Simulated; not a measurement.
A set of 12 reactions (group exchange), with CCSD(T)/CBS values in kJ/mol:

```
                                                                  reaction      ΔE
                         `CC[NH][GaH2]` + `CCC` → `C[CH](C)[GaH2]` + `CCN`    87.7
                   `N#C[SiH2]C#N` + `CC(C)C` → `CC(C)(C)C#N` + `N#C[SiH3]`    23.3
`CC(C)[O][AlH][Cl]` + `[OH][AlH2]` → `C[CH](C)[AlH][OH]` + `[OH][AlH][Cl]`   -48.9
                `CC[NH][GaH2]` + `S[CH2][GeH3]` → `[GaH2][GeH3]` + `CCNCS`    70.7
                       `C[O][AlH][NH2]` + `BF` → `[NH2][AlH][BH]F` + CH₃OH   173.7
                       `B[SiH]1CO1` + `C[SiH3]` → `[SiH3]C[SiH]1CO1` + BH₃   -23.4
                     `OCCC[SiH3]` + `FC(Cl)Br` → `FC([SiH3])Br` + `OCCCCl`    -4.3
          `[CH3][In]([OH])[OH]` + `N=CC=O` → `CC(=N)C=O` + `[OH][InH][OH]`     6.9
                   `CCC[BH][AlH2]` + `CC(C)F` → `CC(F)[BH][AlH2]` + `CCCC`    -5.3
                           `O[SiH2][SiH2]F` + CH₄ → `C[SiH2][SiH2]F` + H₂O    82.4
                             `CCC(C)Br` + `C=C=CF` → `C=C=C(F)CC` + `CCBr`    -9.0
     `O[CH2][Ga]([F])[Cl]` + `C=C(O)Br` → `[F][Ga]([Cl])[Br]` + `C=C(O)CO`  -181.1
```

Gas-phase electronic energies from the program, PBE0-D4/def2-TZVP geometries. CBS: MP2 limit from def2 TZ/QZ plus the TZ coupled-cluster correction, frozen cores. This one scheme is used for every species. DFT in def2-TZVPP. B3LYP here is the variant with VWN-RPA as its local correlation; programs differ in this. def2 core potentials past Kr. For Br, Ga, Ge, In outer-core shells are correlated without core-valence functions, which leaves a few kJ/mol of doubt a bond. Scalar relativity is left out up to krypton. One conformer a species, not always the lowest. Close contacts that the SMILES don't draw, and that count in the energies: Al···F 2.07 Å in `CC(F)[BH][AlH2]`.

(1) Give the mean, mean absolute and largest difference (level minus CCSD(T)/CBS, kJ/mol) for: r2SCAN-D4, B3LYP-D4, ωB97X-V, ωB97M-V, B2PLYP, PBE, PBE0, B3LYP, HF/def2-TZVPP, HF/def2-QZVPP, MP2/def2-QZVPP, SCS-MP2/def2-QZVPP, MP2/CBS(def2), CCSD/CBS(def2). (Best estimate.)

The largest T1 diagnostic in the set is 0.018, for `B[SiH]1CO1` (customary mark 0.02).

CCSD(T)/CBS is a level of theory with its own doubt, and the functionals carry their triple-zeta basis error, so these figures describe this set and don't rank the functionals.

Results:

(1) The program gave:
| level | mean | mean absolute | largest |
| --- | --- | --- | --- |
| r2SCAN-D4 | 0.0 | 5.2 | 12.7 |
| B3LYP-D4 | 1.0 | 4.8 | -11.3 |
| ωB97X-V | -1.6 | 4.1 | -11.3 |
| ωB97M-V | -1.7 | 3.5 | -11.3 |
| B2PLYP | 1.6 | 4.0 | 9.0 |
| PBE | -0.8 | 9.0 | 27.0 |
| PBE0 | -2.7 | 6.6 | -19.2 |
| B3LYP | 1.3 | 6.2 | 14.3 |
| HF/def2-TZVPP | -1.6 | 13.5 | -33.9 |
| HF/def2-QZVPP | -1.3 | 13.7 | -33.6 |
| MP2/def2-QZVPP | 1.5 | 4.1 | 12.8 |
| SCS-MP2/def2-QZVPP | 1.7 | 3.6 | 11.4 |
| MP2/CBS(def2) | 1.3 | 4.1 | 12.0 |
| CCSD/CBS(def2) | -0.3 | 1.7 | -3.9 |

Wall times of runs on species here (3 to 15 atoms): PBE0-D4/def2-TZVPP single point (47 runs), 0.2 to 12 s each on 2 to 4 threads, plus one NVIDIA H100 GPU for 2 of the runs; r2SCAN-D4/def2-TZVPP single point (47 runs), 0.45 to 14 s each on 2 to 4 threads, plus one NVIDIA H100 GPU for 2 of the runs; B97M-V/def2-TZVPP single point (39 runs), 0.55 to 25 s each on 2 to 4 threads, plus one NVIDIA H100 GPU for 2 of the runs; MP2/def2-QZVPP single point (35 runs), 3.5 to 59 s each on 2 to 4 threads, plus one NVIDIA H100 GPU for 4 of the runs; CCSD(T)/def2-QZVPP single point (11 runs), 1.4 s to 3.2 min each on 2 to 4 threads, plus one NVIDIA H100 GPU for 3 of the runs; PBE0-D4/def2-TZVP vibrational analysis (38 runs), 0.8 s to 5.7 min each on 2 to 4 threads, plus one NVIDIA H100 GPU for 3 of the runs. They ran on various AMD EPYC, Arm Neoverse and Intel Xeon processors (where recorded). Some hosts and some GPUs were shared, and the program was a development build.
